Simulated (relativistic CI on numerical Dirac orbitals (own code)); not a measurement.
# Inner-shell lines of Md98+

Method of calculation: Dirac-Coulomb-Breit CI, KLI orbitals optimised for each configuration, a model potential for QED, valence Slater integrals scaled by 0.85 (own radial code, finite nucleus).

Configuration list: 1s²2s, 1s2s2p, 1s2s3p, 1s2p², 1s2p3p, 1s²2p. Levels of other configurations are missing.

The table holds the strongest lines. The upper levels have an inner-shell vacancy. Auger decay, open to those above the ionisation limit, is not computed, and radiative decays to configurations outside the model are missing too. Absolute energies can be off by a few tenths of a per cent, and at this charge the scaling can make term splittings too narrow, so close lines can change order. LS names give the leading component, which can be well under half, for lower levels too. Brackets number the levels in order of energy.

```csv
E (eV),Upper,Lower,A (s⁻¹),gA (s⁻¹)
119544.8,1s2s2p ⁴P°3/2 [4],1s²2s ²S1/2 [1],4.35e+16,1.74e+17
119595.5,1s2p² ⁴P1/2 [6],1s²2p ²P°1/2 [2],6.75e+16,1.35e+17
119621.9,1s2s2p ⁴P°1/2 [5],1s²2s ²S1/2 [1],2.51e+16,5.02e+16
119666.0,1s2p² ²D5/2 [11],1s²2p ²P°3/2 [3],4.46e+16,2.67e+17
119693.0,1s2p² ⁴P3/2 [12],1s²2p ²P°3/2 [3],4.36e+16,1.74e+17
119720.2,1s2p² ²P1/2 [13],1s²2p ²P°3/2 [3],4.50e+16,9.00e+16
119917.7,1s2s2p ²P°1/2 [7],1s²2s ²S1/2 [1],2.14e+16,4.29e+16
126379.8,1s2p² ⁴P3/2 [12],1s²2p ²P°1/2 [2],3.03e+16,1.21e+17
126407.0,1s2p² ²P1/2 [13],1s²2p ²P°1/2 [2],7.09e+16,1.42e+17
126523.5,1s2s2p ²P°3/2 [9],1s²2s ²S1/2 [1],5.11e+16,2.05e+17
126555.5,1s2p² ²D3/2 [15],1s²2p ²P°1/2 [2],4.05e+16,1.62e+17
126596.6,1s2s2p ²P°1/2 [10],1s²2s ²S1/2 [1],6.81e+16,1.36e+17
126602.9,1s2p² ⁴P5/2 [16],1s²2p ²P°3/2 [3],1.79e+16,1.07e+17
126680.9,1s2p² ²P3/2 [17],1s²2p ²P°3/2 [3],1.06e+17,4.25e+17
126728.2,1s2p² ²S1/2 [18],1s²2p ²P°3/2 [3],5.33e+16,1.07e+17
126789.8,1s2s2p ²P°3/2 [14],1s²2s ²S1/2 [1],1.96e+16,7.83e+16
143393.5,1s2p3p ²D3/2 [21],1s²2p ²P°1/2 [2],8.86e+15,3.54e+16
143603.7,1s2s3p ⁴P°3/2 [19],1s²2s ²S1/2 [1],9.21e+15,3.68e+16
143606.2,1s2p3p ⁴D1/2 [24],1s²2p ²P°1/2 [2],8.03e+15,1.61e+16
143707.5,1s2p3p ²D5/2 [33],1s²2p ²P°3/2 [3],8.99e+15,5.39e+16
143729.6,1s2p3p ⁴P3/2 [34],1s²2p ²P°3/2 [3],6.50e+15,2.60e+16
143772.6,1s2p3p ²P1/2 [35],1s²2p ²P°3/2 [3],8.99e+15,1.80e+16
143794.1,1s2p3p ²D3/2 [36],1s²2p ²P°3/2 [3],2.66e+15,1.06e+16
143918.7,1s2s3p ²P°1/2 [23],1s²2s ²S1/2 [1],6.54e+15,1.31e+16
145487.6,1s2p3p ²D3/2 [29],1s²2p ²P°1/2 [2],1.17e+16,4.68e+16
145496.4,1s2p3p ²P1/2 [30],1s²2p ²P°1/2 [2],2.04e+16,4.08e+16
145659.7,1s2p3p ²D3/2 [32],1s²2p ²P°1/2 [2],8.62e+15,3.45e+16
145668.4,1s2s3p ²P°3/2 [26],1s²2s ²S1/2 [1],1.24e+16,4.95e+16
145679.6,1s2s3p ²P°1/2 [27],1s²2s ²S1/2 [1],2.03e+16,4.06e+16
145755.6,1s2p3p ²P3/2 [38],1s²2p ²P°3/2 [3],9.10e+15,3.64e+16
145782.9,1s2p3p ⁴P5/2 [39],1s²2p ²P°3/2 [3],1.17e+16,7.02e+16
145784.3,1s2p3p ²P1/2 [40],1s²2p ²P°3/2 [3],1.79e+16,3.58e+16
145816.6,1s2p3p ²D5/2 [41],1s²2p ²P°3/2 [3],8.52e+15,5.11e+16
145846.3,1s2p3p ²P3/2 [42],1s²2p ²P°3/2 [3],1.12e+16,4.48e+16
145963.2,1s2s3p ²P°3/2 [31],1s²2s ²S1/2 [1],7.92e+15,3.17e+16
```

The calculation behind this took 0.26 s of wall time on one thread (processor not recorded).
